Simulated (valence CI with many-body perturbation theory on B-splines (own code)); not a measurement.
**Th LXXVI: electric-dipole lines**

Method: valence CI with perturbative core correlation (CI+MBPT): five valence electrons over a frozen Dirac-Fock core [Ne], a basis of 9 s, 9 p, 8 d, 6 f, 3 g, 1 h functions for each j, with the one-electron correlation potential Σ1 (screened to all orders), the two-electron term Σ2, the three-electron term Σ3, Breit, model QED; selected single and double excitations, second order for the rest (own B-spline code, finite nucleus).

No measured spectrum was set against this ion. As an estimate, large intervals hold to a few tenths of a per cent, small ones and those within an open d or f shell to about a per cent. Among the levels kept, up to 620 cm⁻¹ of a level comes from second order outside the variational space, and about a tenth of that is noise between levels of different J, which matters for small intervals.

Lines 51 to 100 of 245 in falling wavelength, among levels below 1804.9 eV, chosen from the strongest by gf and those to the six lowest levels. Wavelengths and rates use the calculated energies. Electric multipoles are in the length gauge, E1 and E2 with the static RPA response of the core. Weak lines are less certain than strong ones. Lines between different terms over intervals too small for the method are left out, as are lines whose strength nearly cancels. The highest levels of a list are the least certain.

Levels are named by their leading jj configuration (3d3/2^4 stands for four electrons in 3d with j = 3/2), which in mixed levels can hold well under half, so a name can repeat and another be missing. Letters in brackets count levels of one name in rising energy.

| λ vac (Å) | Upper | Lower | A (s⁻¹) | S (a.u.) |
| --- | --- | --- | --- | --- |
| 46.89 | (3s^2 3p1/2 3d3/2^2) J=5/2 | (3s^2 3p1/2 3p3/2 3d3/2) J=5/2 [b] | 2.28e+10 | 6.97e-03 |
| 46.77 | (3s 3p1/2^2 3p3/2 3d5/2) J=5/2 [b] | (3s^2 3p1/2 3p3/2 3d5/2) J=5/2 [b] | 2.84e+10 | 8.60e-03 |
| 46.51 | (3s^2 3p1/2 3d3/2 3d5/2) J=3/2 [a] | (3s^2 3p1/2 3p3/2 3d5/2) J=1/2 | 7.41e+09 | 1.47e-03 |
| 46.09 | (3s^2 3p1/2 3d3/2 3d5/2) J=7/2 [a] | (3s^2 3p1/2 3p3/2 3d5/2) J=7/2 [b] | 1.13e+10 | 4.35e-03 |
| 45.94 | (3s 3p1/2^2 3p3/2 3d5/2) J=7/2 [b] | (3s^2 3p1/2 3p3/2 3d5/2) J=5/2 [a] | 2.82e+09 | 1.08e-03 |
| 45.84 | (3s 3p1/2^2 3d3/2^2) J=3/2 | (3s 3p1/2^2 3p3/2 3d3/2) J=3/2 [b] | 6.15e+09 | 1.17e-03 |
| 45.71 | (3s 3p1/2^2 3p3/2 3d3/2) J=3/2 [b] | (3s^2 3p1/2 3p3/2 3d3/2) J=3/2 [a] | 2.35e+10 | 4.43e-03 |
| 45.66 | (3s 3p1/2^2 3p3/2 3d3/2) J=5/2 [b] | (3s^2 3p1/2 3p3/2 3d3/2) J=7/2 | 7.50e+10 | 2.11e-02 |
| 45.47 | (3s 3p1/2^2 3p3/2 3d5/2) J=7/2 [a] | (3s^2 3p1/2 3p3/2 3d5/2) J=7/2 [a] | 7.99e+09 | 2.97e-03 |
| 45.43 | (3s 3p1/2^2 3p3/2 3d3/2) J=3/2 [b] | (3s^2 3p1/2 3p3/2 3d3/2) J=1/2 [a] | 2.13e+10 | 3.94e-03 |
| 45.38 | (3s^2 3p1/2 3d3/2 3d5/2) J=7/2 [a] | (3s^2 3p1/2 3p3/2 3d5/2) J=5/2 [b] | 5.89e+09 | 2.17e-03 |
| 45.16 | (3s 3p1/2^2 3p3/2^2) J=3/2 | (3s^2 3p1/2 3p3/2^2) J=3/2 | 2.95e+10 | 5.36e-03 |
| 45.09 | (3s^2 3p1/2 3d3/2 3d5/2) J=5/2 [a] | (3s^2 3p1/2 3p3/2 3d5/2) J=7/2 [b] | 2.59e+10 | 7.04e-03 |
| 45.05 | (3s 3p1/2^2 3d3/2^2) J=5/2 | (3s 3p1/2^2 3p3/2 3d3/2) J=5/2 [b] | 1.81e+10 | 4.91e-03 |
| 44.90 | (3s 3p1/2^2 3p3/2 3d5/2) J=7/2 [b] | (3s^2 3p1/2 3p3/2 3d5/2) J=9/2 | 6.64e+10 | 2.37e-02 |
| 44.72 | (3s^2 3p1/2 3p3/2 3d3/2) J=5/2 [a] | (3s^2 3p1/2 3p3/2^2) J=5/2 | 1.38e+10 | 3.65e-03 |
| 44.59 | (3s 3p1/2^2 3p3/2 3d3/2) J=3/2 [b] | (3s^2 3p1/2 3p3/2 3d3/2) J=5/2 [a] | 4.30e+10 | 7.52e-03 |
| 44.30 | (3s 3p1/2^2 3p3/2 3d3/2) J=5/2 [b] | (3s^2 3p1/2 3p3/2 3d3/2) J=3/2 [a] | 1.05e+10 | 2.69e-03 |
| 44.05 | (3s 3p1/2^2 3p3/2^2) J=1/2 | (3s^2 3p1/2 3p3/2^2) J=3/2 | 4.67e+08 | 3.94e-05 |
| 43.68 | (3s 3p1/2^2 3d3/2^2) J=5/2 | (3s 3p1/2^2 3p3/2 3d3/2) J=3/2 [b] | 3.52e+10 | 8.69e-03 |
| 43.65 | (3s^2 3p1/2 3p3/2 3d3/2) J=3/2 [a] | (3s^2 3p1/2 3p3/2^2) J=5/2 | 4.53e+10 | 7.44e-03 |
| 43.34 | (3s^2 3p1/2 3d3/2 3d5/2) J=9/2 | (3s^2 3p1/2 3p3/2 3d5/2) J=7/2 [b] | 5.20e+09 | 2.09e-03 |
| 43.33 | (3s^2 3p1/2 3d3/2 3d5/2) J=3/2 [a] | (3s^2 3p1/2 3p3/2 3d5/2) J=5/2 [b] | 8.34e+09 | 1.34e-03 |
| 43.04 | (3s 3p1/2^2 3p3/2 3d3/2) J=3/2 [b] | (3s 3p1/2^2 3p3/2^2) J=1/2 | 8.70e+09 | 1.37e-03 |
| 42.88 | (3s 3p1/2^2 3p3/2 3d3/2) J=1/2 [b] | (3s^2 3p1/2 3p3/2 3d3/2) J=3/2 [a] | 9.92e+10 | 7.72e-03 |
| 42.64 | (3s 3p1/2^2 3p3/2 3d5/2) J=3/2 [b] | (3s^2 3p1/2 3p3/2 3d5/2) J=5/2 [a] | 2.05e+10 | 3.14e-03 |
| 42.63 | (3s 3p1/2^2 3p3/2 3d3/2) J=1/2 [b] | (3s^2 3p1/2 3p3/2 3d3/2) J=1/2 [a] | 1.54e+10 | 1.18e-03 |
| 42.63 | (3s 3p1/2^2 3p3/2 3d5/2) J=5/2 [b] | (3s^2 3p1/2 3p3/2 3d5/2) J=3/2 [a] | 1.33e+10 | 3.05e-03 |
| 42.54 | (3s^2 3p1/2 3p3/2 3d3/2) J=5/2 [a] | (3s^2 3p1/2 3p3/2^2) J=3/2 | 4.22e+08 | 9.61e-05 |
| 42.52 | (3s 3p1/2^2 3p3/2 3d3/2) J=5/2 [a] | (3s 3p1/2^2 3p3/2^2) J=5/2 | 7.84e+09 | 1.79e-03 |
| 42.46 | (3s 3p1/2^2 3p3/2 3d5/2) J=7/2 [b] | (3s^2 3p1/2 3p3/2 3d5/2) J=7/2 [a] | 3.18e+10 | 9.61e-03 |
| 42.40 | (3s^2 3p1/2 3p3/2 3d3/2) J=7/2 | (3s^2 3p1/2 3p3/2^2) J=5/2 | 3.79e+09 | 1.14e-03 |
| 42.23 | (3s 3p1/2^2 3d3/2^2) J=1/2 | (3s 3p1/2^2 3p3/2 3d3/2) J=1/2 [b] | 4.85e+10 | 3.60e-03 |
| 42.18 | (3s 3p1/2^2 3p3/2 3d3/2) J=3/2 [a] | (3s 3p1/2^2 3p3/2^2) J=5/2 | 2.85e+10 | 4.22e-03 |
| 42.08 | (3s^2 3p1/2 3d3/2 3d5/2) J=7/2 [a] | (3s^2 3p1/2 3p3/2 3d5/2) J=5/2 [a] | 5.10e+09 | 1.50e-03 |
| 42.03 | (3s 3p1/2^2 3p3/2 3d3/2) J=3/2 [b] | (3s 3p1/2^2 3p3/2^2) J=3/2 | 2.04e+10 | 2.99e-03 |
| 41.88 | (3s^2 3p1/2^2 3d3/2) J=3/2 | (3s^2 3p1/2^2 3p3/2) J=3/2 | 2.10e+10 | 3.05e-03 |
| 41.80 | (3s^2 3p1/2 3p3/2 3d3/2) J=1/2 [a] | (3s^2 3p1/2 3p3/2^2) J=3/2 | 9.65e+09 | 6.96e-04 |
| 41.57 | (3s^2 3p1/2 3p3/2 3d3/2) J=3/2 [a] | (3s^2 3p1/2 3p3/2^2) J=3/2 | 1.33e+08 | 1.89e-05 |
| 41.30 | (3s 3p1/2^2 3d3/2^2) J=3/2 | (3s 3p1/2^2 3p3/2 3d3/2) J=1/2 [a] | 6.40e+09 | 8.90e-04 |
| 41.15 | (3s^2 3p1/2 3d3/2^2) J=1/2 | (3s^2 3p1/2 3p3/2 3d3/2) J=1/2 [b] | 3.01e+10 | 2.07e-03 |
| 40.80 | (3s 3p1/2^2 3d3/2^2) J=3/2 | (3s 3p1/2^2 3p3/2 3d3/2) J=3/2 [a] | 2.54e+10 | 3.40e-03 |
| 40.68 | (3s^2 3p1/2 3d3/2^2) J=5/2 | (3s^2 3p1/2 3p3/2 3d3/2) J=7/2 | 1.29e+10 | 2.57e-03 |
| 40.64 | (3s 3p1/2^2 3d3/2^2) J=5/2 | (3s 3p1/2^2 3p3/2 3d3/2) J=7/2 | 1.71e+10 | 3.40e-03 |
| 40.49 | (3s 3p1/2^2 3p3/2 3d3/2) J=7/2 | (3s 3p1/2^2 3p3/2^2) J=5/2 | 1.00e+10 | 2.63e-03 |
| 40.31 | (3s^2 3p1/2 3d3/2 3d5/2) J=3/2 [a] | (3s^2 3p1/2 3p3/2 3d5/2) J=5/2 [a] | 6.68e+09 | 8.64e-04 |
| 40.18 | (3s 3p1/2^2 3p3/2 3d5/2) J=5/2 [b] | (3s^2 3p1/2 3p3/2 3d5/2) J=7/2 [a] | 4.02e+09 | 7.71e-04 |
| 39.80 | (3s 3p1/2^2 3d3/2^2) J=1/2 | (3s 3p1/2^2 3p3/2 3d3/2) J=3/2 [b] | 2.49e+10 | 1.55e-03 |
| 39.25 | (3s^2 3p1/2 3d3/2 3d5/2) J=1/2 | (3s^2 3p1/2 3p3/2 3d5/2) J=3/2 [a] | 1.25e+10 | 7.45e-04 |
| 39.14 | (3s^2 3p1/2 3d3/2 3d5/2) J=7/2 [a] | (3s^2 3p1/2 3p3/2 3d5/2) J=7/2 [a] | 5.15e+09 | 1.22e-03 |

The calculation behind this needed 3 min on one thread of Arm Neoverse V1. The host was shared with other jobs, which can slow a run.
